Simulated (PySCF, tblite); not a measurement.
Parent: `[CH3:1][c:2]1[cH:3][n:4][n:5]([CH3:6])[c:7]1[CH3:8]`, C6H10N2.

Structures optimised with GFN2-xTB, isolated species. One conformer each, not checked by frequencies here.

```tsv
coordinate of the parent	value
C1–C2	1.490 Å
C2–C3	1.403 Å
C3–N4	1.320 Å
N4–N5	1.331 Å
N5–C6	1.432 Å
N5–C7	1.355 Å
C7–C8	1.485 Å
C2–C7	1.385 Å
C1–C2–C3	127.7°
C1–C2–C7	128.0°
C3–C2–C7	104.2°
C2–C3–N4	111.3°
C3–N4–N5	105.9°
N4–N5–C6	120.6°
N4–N5–C7	112.0°
C6–N5–C7	127.4°
N5–C7–C8	122.4°
C2–C7–N5	106.5°
C2–C7–C8	131.1°
```

Task: How does the shared frame change in `[CH3:1][c:2]1[cH:3][n:4][n:5]([SiH3:6])[c:7]1[CH3:8]`, C5H10N2Si? Atoms pair as C1 = C1, C2 = C2, C3 = C3, N4 = N4, N5 = N5, C7 = C7, C8 = C8 (parent first).

Result: 
```json
{"parent": "C1–C2", "relative": "C1–C2", "value in the relative": "1.490 Å", "change": "0.000"}
{"parent": "C2–C3", "relative": "C2–C3", "value in the relative": "1.410 Å", "change": "+0.007"}
{"parent": "C3–N4", "relative": "C3–N4", "value in the relative": "1.311 Å", "change": "-0.009"}
{"parent": "N4–N5", "relative": "N4–N5", "value in the relative": "1.349 Å", "change": "+0.018"}
{"parent": "N5–C7", "relative": "N5–C7", "value in the relative": "1.362 Å", "change": "+0.007"}
{"parent": "C7–C8", "relative": "C7–C8", "value in the relative": "1.485 Å", "change": "0.000"}
{"parent": "C2–C7", "relative": "C2–C7", "value in the relative": "1.378 Å", "change": "-0.007"}
{"parent": "C1–C2–C3", "relative": "C1–C2–C3", "value in the relative": "127.4°", "change": "-0.3"}
{"parent": "C1–C2–C7", "relative": "C1–C2–C7", "value in the relative": "128.5°", "change": "+0.5"}
{"parent": "C3–C2–C7", "relative": "C3–C2–C7", "value in the relative": "104.0°", "change": "-0.2"}
{"parent": "C2–C3–N4", "relative": "C2–C3–N4", "value in the relative": "111.5°", "change": "+0.2"}
{"parent": "C3–N4–N5", "relative": "C3–N4–N5", "value in the relative": "106.5°", "change": "+0.6"}
{"parent": "N4–N5–C7", "relative": "N4–N5–C7", "value in the relative": "110.5°", "change": "-1.5"}
{"parent": "N5–C7–C8", "relative": "N5–C7–C8", "value in the relative": "121.7°", "change": "-0.7"}
{"parent": "C2–C7–N5", "relative": "C2–C7–N5", "value in the relative": "107.5°", "change": "+1.0"}
{"parent": "C2–C7–C8", "relative": "C2–C7–C8", "value in the relative": "130.8°", "change": "-0.3"}
```

Of the parent's bonds, N4–N5 changes most (+0.018 Å). Bonds of the relative outside the shared frame: N5–Si6 1.752 Å. Point group Cs → Cs.

All values are computed, not measured.

Run times (inputs of 18 atoms): wall time 52 s, on one thread of Intel Xeon 6975P-C (where recorded). Some hosts were shared with other jobs, which can slow a run.
